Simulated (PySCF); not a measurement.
**Telling isomers of C$_{4}$H$_{10}$ClPSi$_{2}$ apart by NMR**

How the numbers were obtained: PBE0/pcSseg-1 with gauge-including orbitals, geometry from GFN2-xTB, in PySCF 2.14 (non-relativistic, single conformer, rapidly exchanging positions averaged, gas phase).

δ = σ(ref) − σ, references computed at the same level: ¹H (31.72 ppm), ¹³C (186.93 ppm) against TMS. Splittings of carbon signals by F and P are missing where no couplings were computed. Where no couplings were computed, multiplicities follow the n + 1 count of equivalent neighbours, and m marks all less simple cases (inequivalent or close neighbours, rings, F or P nearby). Shifts are as computed. Against solution values, carbons near 30 ppm lie about +3 ppm off and those near 130 ppm about +5 ppm; carbons on Cl a further +6 ppm. Of 1309 compounds with measured shifts, 239 miss one by over three times the rms of a fit or turn the order of signals round; such compounds aren't used in these exercises. Carbons bonded to Cl come out too deshielded.

(1) Tabulate the signals of `C=C/C(=C\[SiH3])[Si@H](P)Cl`, `C[SiH2][C@@]1(Cl)C=C[Si@H]1P`, `C[C@@H](Cl)[Si@H](P)C#C[SiH3]` and their relative energies.

(2) What is the quickest way to tell C=C/C(=C\[SiH3])[Si@H](P)Cl from C[C@@H](Cl)[Si@H](P)C#C[SiH3]?

(3) What is the quickest way to tell C=C/C(=C\[SiH3])[Si@H](P)Cl from C[SiH2][C@@]1(Cl)C=C[Si@H]1P?

(4) What is the quickest way to tell C[SiH2][C@@]1(Cl)C=C[Si@H]1P from C[C@@H](Cl)[Si@H](P)C#C[SiH3]?

Answers

(1) 
```json
{"SMILES": "C=C/C(=C\\[SiH3])[Si@H](P)Cl", "carbon types": "1×C 2×CH 1×CH2", "δC": "168.1, 146.7, 145.1, 129.5", "δH": "6.87 (m, 1H), 6.67 (m, 1H), 5.93 (m, 1H), 5.92 (m, 1H), 5.92 (m, 1H), 4.24 (d, 3H), 1.26 (m, 2H)", "E rel. (kcal/mol)": "0.0"}
{"SMILES": "C[SiH2][C@@]1(Cl)C=C[Si@H]1P", "carbon types": "1×C 2×CH 1×CH3", "δC": "167.4, 145.8, 53.4, -4.4", "δH": "7.08 (m, 1H), 6.39 (m, 1H), 5.88 (m, 1H), 4.35 (m, 1H), 4.30 (m, 1H), 1.44 (m, 2H), 0.45 (m, 3H)", "E rel. (kcal/mol)": "19.6"}
{"SMILES": "C[C@@H](Cl)[Si@H](P)C#C[SiH3]", "carbon types": "2×C 1×CH 1×CH3", "δC": "118.0, 116.4, 51.0, 24.3", "δH": "4.88 (m, 1H), 4.22 (s, 3H), 3.47 (m, 1H), 1.74 (d, 3H), 1.39 (m, 2H)", "E rel. (kcal/mol)": "28.0"}
```

Energies are electronic energies at PBE0/pcSseg-1 on these geometries, without zero-point or thermal terms, each for the one conformer computed, which needn't be the lowest.

(2) Both give the same number of carbon signals, but DEPT or the intensities differ. The first has an alkene CH at 146.7 ppm, the second an sp3 CH bonded to Cl and Si at 51.0 ppm. Their most deshielded carbons lie at 168.1 and 118.0 ppm. In the proton spectra the most deshielded non-exchanging signals are 6.87 (m, 1H) and 4.88 (m, 1H).

(3) Both give the same number of carbon signals, but DEPT or the intensities differ. The first has a fully substituted alkene carbon (C) at 168.1 ppm, the second an allylic fully substituted sp3 carbon bonded to Cl and 2 Si (C) at 53.4 ppm. Their most deshielded carbons lie at 168.1 and 167.4 ppm.

(4) Both give the same number of carbon signals, but DEPT or the intensities differ. The first has an alkene CH at 167.4 ppm, the second an alkyne carbon (C) at 118.0 ppm. In the proton spectra the most deshielded non-exchanging signals are 7.08 (m, 1H) and 4.88 (m, 1H).

Run times: 3 timed runs behind this (PBE0/pcSseg-1 NMR shielding; inputs of 18 atoms) took 47 to 50 s of wall time each, on one thread of Arm Neoverse V1. The hosts were shared with other jobs.
